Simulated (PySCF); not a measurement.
Finite-field polarisability of La(2+) (lanthanum, charge +2)

[Xe] 5d1, 2D determinant. Calculation: PySCF 2.14, in def2-TZVPPD with the def2 core potential (46 electrons); a scalar-relativistic core potential. Frozen: nothing. Energy changes in a uniform field (μhartree):

```csv
axis,F (au),HF,MP2,CCSD,CCSD(T)
x,0.0031,-100.017,-99.629,-98.205,-98.287
x,0.0062,-400.255,-398.683,-392.982,-393.309
z,0.0041,-99.415,-100.447,-100.043,-100.143
z,0.0082,-397.711,-401.838,-400.221,-400.623
```

By symmetry the remaining axis equals x.

Q: Derive α along x at CCSD(T) from the two fields.

A: With ΔE = −αF²/2 − γF⁴/24, α = −(16 ΔE(F) − ΔE(2F))/(6F²) = 20.45 bohr³.

Q: And the mean polarisability at each level?

A: The components xx, yy, zz at CCSD(T) are 20.45, 20.45, 11.91, the third axis being equal by symmetry to one of the two computed. Means: HF 17.82, MP2 17.80, CCSD 17.59, CCSD(T) 17.61 bohr³.

Spin-orbit coupling, absent here, splits the open shell strongly.
